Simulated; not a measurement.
Species: the seaborgium ion Sg7+. Configuration: [Xe] 4f14 5d10 5f13 6s1.75 6p6 6d0.25 (fractional occupations, a model configuration).

Method: Dirac Kohn-Sham, PBE, spin-unpolarised, spherical densities, finite nucleus; open shells fill j = l - 1/2 first; Fermi nuclear charge, rms radius 5.97 fm (estimated from 0.836 A^(1/3) + 0.57 fm); computed with a radial shooting solver on a logarithmic mesh with Libxc functionals.

Energy parts (eV):
| part | energy |
|---|---|
| total | -1108422.29 |
| kinetic | 1495138.03 |
| electron-nucleus | -2979931.10 |
| Hartree | 393391.12 |
| exchange-correlation | -17020.34 |

Orbitals (lengths in bohr, moments of r in powers of bohr):
1s1/2: occ. 2; eigenvalue (eV) -165211.3; <r^2> 0.0001705
2s1/2: occ. 2; eigenvalue (eV) -32766.71; <r^2> 0.002446
2p1/2: occ. 2; eigenvalue (eV) -31835.83; <r^2> 0.001613
2p3/2: occ. 4; eigenvalue (eV) -23865.19; <r^2> 0.002764
3s1/2: occ. 2; eigenvalue (eV) -8703.586; <r^2> 0.01601
3p1/2: occ. 2; eigenvalue (eV) -8258.160; <r^2> 0.01410
3p3/2: occ. 4; eigenvalue (eV) -6355.507; <r^2> 0.02008
3d3/2: occ. 4; eigenvalue (eV) -5657.293; <r^2> 0.01479
3d5/2: occ. 6; eigenvalue (eV) -5310.434; <r^2> 0.01633
4s1/2: occ. 2; eigenvalue (eV) -2468.716; <r^2> 0.07236
4p1/2: occ. 2; eigenvalue (eV) -2255.563; <r^2> 0.07071
4p3/2: occ. 4; eigenvalue (eV) -1725.705; <r^2> 0.09541
4d3/2: occ. 4; eigenvalue (eV) -1391.992; <r^2> 0.09160
4d5/2: occ. 6; eigenvalue (eV) -1301.662; <r^2> 0.09885
4f5/2: occ. 6; eigenvalue (eV) -862.3669; <r^2> 0.08671
4f7/2: occ. 8; eigenvalue (eV) -836.4420; <r^2> 0.08996
5s1/2: occ. 2; eigenvalue (eV) -669.2349; <r^2> 0.2870
5p1/2: occ. 2; eigenvalue (eV) -577.3662; <r^2> 0.3013
5p3/2: occ. 4; eigenvalue (eV) -432.6293; <r^2> 0.4052
5d3/2: occ. 4; eigenvalue (eV) -298.3365; <r^2> 0.4712
5d5/2: occ. 6; eigenvalue (eV) -277.1874; <r^2> 0.5104
6s1/2: occ. 1.75; eigenvalue (eV) -179.4527; <r^2> 1.247
6p1/2: occ. 2; eigenvalue (eV) -148.4501; <r^2> 1.443
5f5/2: occ. 6; eigenvalue (eV) -123.2666; <r^2> 0.7916
6p3/2: occ. 4; eigenvalue (eV) -119.8302; <r^2> 1.989
5f7/2: occ. 7; eigenvalue (eV) -119.3471; <r^2> 0.8287
6d3/2: occ. 0.25; eigenvalue (eV) -81.9676; <r^2> 2.931
6d5/2: occ. 0; eigenvalue (eV) -78.9094; <r^2> 3.154
7s1/2: occ. 0; eigenvalue (eV) -73.0807; <r^2> 5.086
7p1/2: occ. 0; eigenvalue (eV) -63.1553; <r^2> 6.046
7p3/2: occ. 0; eigenvalue (eV) -55.5560; <r^2> 7.629
6f5/2: occ. 0; eigenvalue (eV) -45.8358; <r^2> 6.688
6f7/2: occ. 0; eigenvalue (eV) -45.4119; <r^2> 6.845
7d3/2: occ. 0; eigenvalue (eV) -42.1336; <r^2> 10.97

The highest occupied level is 6d3/2 at -81.968 eV. The density falls to 0.001 e/bohr^3 at r = 2.76 bohr. The electron density at the nucleus is 2.052e+07 e/bohr^3.

Run time: the calculation behind this took 0.21 s on one thread (processor not recorded).
